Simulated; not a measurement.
Si(tBu)H3 (C₄H₁₂Si). The state is a singlet with charge 0. Geometry r2SCAN-D4/def2-SVP.

Cartesian coordinates in Å:
```
C -0.095 -0.042 0.030
C -0.221 0.027 1.560
C -0.168 -1.506 -0.431
C -1.230 0.764 -0.621
Si 1.582 0.699 -0.496
H -1.191 -0.395 1.882
H 0.573 -0.549 2.064
H -0.173 1.064 1.930
H 0.632 -2.119 0.016
H -0.090 -1.596 -1.528
H -1.134 -1.953 -0.131
H -1.174 0.739 -1.722
H -1.217 1.821 -0.306
H -2.211 0.345 -0.330
H 1.733 0.639 -1.984
H 2.707 -0.066 0.130
H 1.677 2.129 -0.063
```

B3LYP takes the VWN-RPA correlation. Another isomer (singlet) lies 1.45 eV lower at PBE0-D4/def2-TZVP; other spin states weren't run for this one.

(1) Estimate the orbital energies around the gap (eV) with HF/def2-TZVP, PBE-D4/def2-SVP, PBE-D4/def2-TZVP, B3LYP-D4/def2-TZVP, CAM-B3LYP-D4/def2-TZVP.

## Answers

(1) 
```csv
orbital,HF/def2-TZVP,PBE-D4/def2-SVP,PBE-D4/def2-TZVP,B3LYP-D4/def2-TZVP,CAM-B3LYP-D4/def2-TZVP
HOMO−13,-25.33,-16.68,-16.91,-18.76,-20.87
HOMO−12,-21.05,-13.86,-13.99,-15.59,-17.64
HOMO−11,-18.78,-12.37,-12.48,-13.95,-15.92
HOMO−10,-16.32,-10.66,-10.73,-12.06,-13.89
HOMO−9,-16.28,-10.66,-10.73,-12.04,-13.86
HOMO−8,-16.28,-10.65,-10.73,-12.04,-13.86
HOMO−7,-14.71,-9.38,-9.47,-10.74,-12.47
HOMO−6,-14.71,-9.38,-9.47,-10.74,-12.47
HOMO−5,-14.03,-8.75,-8.82,-10.11,-11.79
HOMO−4,-12.92,-8.08,-8.14,-9.32,-10.95
HOMO−3,-12.92,-8.08,-8.14,-9.32,-10.95
HOMO−2,-12.61,-7.89,-7.96,-9.10,-10.72
HOMO−1,-12.60,-7.89,-7.96,-9.10,-10.72
HOMO,-10.82,-6.63,-6.68,-7.71,-9.23
LUMO,3.37,0.21,-0.19,0.37,1.49
LUMO+1,3.91,1.05,0.61,1.10,2.18
LUMO+2,4.40,1.05,0.65,1.27,2.46
LUMO+3,4.41,1.39,0.66,1.27,2.46
LUMO+4,5.34,2.37,1.63,2.18,3.37
LUMO+5,5.34,2.37,1.81,2.32,3.45
```

Time and hardware: 5 timed runs behind this (inputs of 17 atoms) took 1.4 to 3 s of wall time each (median 2.5 s), on 4 threads of Arm Neoverse V2. Of these: PBE-D4/def2-SVP single point, 1.4 s; B3LYP-D4/def2-TZVP single point, 2.5 s; PBE-D4/def2-TZVP single point, 2.5 s; CAM-B3LYP-D4/def2-TZVP single point, 3 s. Launch command: `dft run in.yaml --threads 4 --pin off --events-out ev --progress --plain --max-ram 4787MiB`. The times give a sense of scale, and aren't a controlled comparison. The hosts were shared, and the program was a development build.
